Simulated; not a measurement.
Zero-point energy: PBE against PBE0 for 12 period-4 main-group species (kcal/mol; each level at its own relaxed geometries; where no basis is named, def2-TZVP; DFT functionals carry a dispersion term only where D3 is named).

| species | quantity | PBE |
|---|---|---|
| GaF2Cl, singlet | harmonic zero-point energy | 3.25 |
| GeH3(tBu) (SMILES C[C](C)(C)[GeH3]), singlet | harmonic zero-point energy | 87.62 |
| GeHCl3, singlet | harmonic zero-point energy | 7.38 |
| [GaCl2]+, singlet | harmonic zero-point energy | 1.72 |
| trigermane (SMILES [GeH3][GeH2][GeH3]), singlet | harmonic zero-point energy | 37.69 |
| [AlBr2]+, singlet | harmonic zero-point energy | 1.59 |
| Ga(Me)2(NH2) (SMILES [CH3][Ga]([CH3])[NH2]), singlet | harmonic zero-point energy | 58.93 |
| GaCl3, singlet | harmonic zero-point energy | 2.33 |
| AlBr3, singlet | harmonic zero-point energy | 2.20 |
| Ga2(mu-F)2H4, singlet | harmonic zero-point energy | 20.31 |
| [GeH5Si]+, singlet | harmonic zero-point energy | 23.11 |
| GaF3, singlet | harmonic zero-point energy | 3.71 |

**Question.** In which direction, and by how much, should these PBE values differ from PBE0?

**Answer.** Over these rows PBE lies above PBE0 in 0 and below it in 12. Mean signed difference -0.73 kcal/mol (median -0.29), mean absolute 0.73 kcal/mol. Range: -2.78 (GeH3(tBu) (SMILES C[C](C)(C)[GeH3]), singlet) to -0.06 ([AlBr2]+, singlet); the mean absolute value is 3.4 % of the mean PBE0 value.

```csv
species,quantity,PBE,PBE0,PBE − PBE0
"GeH3(tBu) (SMILES C[C](C)(C)[GeH3]), singlet",harmonic zero-point energy,87.62,90.40,-2.78
"Ga(Me)2(NH2) (SMILES [CH3][Ga]([CH3])[NH2]), singlet",harmonic zero-point energy,58.93,60.70,-1.77
"trigermane (SMILES [GeH3][GeH2][GeH3]), singlet",harmonic zero-point energy,37.69,39.06,-1.37
"[GeH5Si]+, singlet",harmonic zero-point energy,23.11,24.01,-0.89
"Ga2(mu-F)2H4, singlet",harmonic zero-point energy,20.31,21.11,-0.79
"GeHCl3, singlet",harmonic zero-point energy,7.38,7.73,-0.36
"GaF3, singlet",harmonic zero-point energy,3.71,3.93,-0.23
"GaF2Cl, singlet",harmonic zero-point energy,3.25,3.44,-0.19
"GaCl3, singlet",harmonic zero-point energy,2.33,2.44,-0.11
"AlBr3, singlet",harmonic zero-point energy,2.20,2.28,-0.09
"[GaCl2]+, singlet",harmonic zero-point energy,1.72,1.80,-0.08
"[AlBr2]+, singlet",harmonic zero-point energy,1.59,1.66,-0.06
```

PBE0 is itself an approximate functional, so these are differences between two approximations. How the rows were picked: each rests on the lowest structure that PBE0 found for a species, here main-group singlets alone, and only if it has the bonds drawn (isomer and cluster sets apart). 28 such values of this class stand on points that pass the checks (modes over 15 cm⁻¹, clear bonding, no singlet with degenerate open orbitals and, where defined, T1 under 0.022 for singlets or 0.03 for open shells and <S²> within 0.1 of the pure value); species with a large T1 in CCSD(T) are not taken. For 28 of them PBE reaches like points (same bonds, angles within 12°, torsions within 30°, angle sums at three-coordinate atoms within 8°) that pass too. These 12, one a species, are a random draw from those not tabulated elsewhere. Differences are taken before rounding.
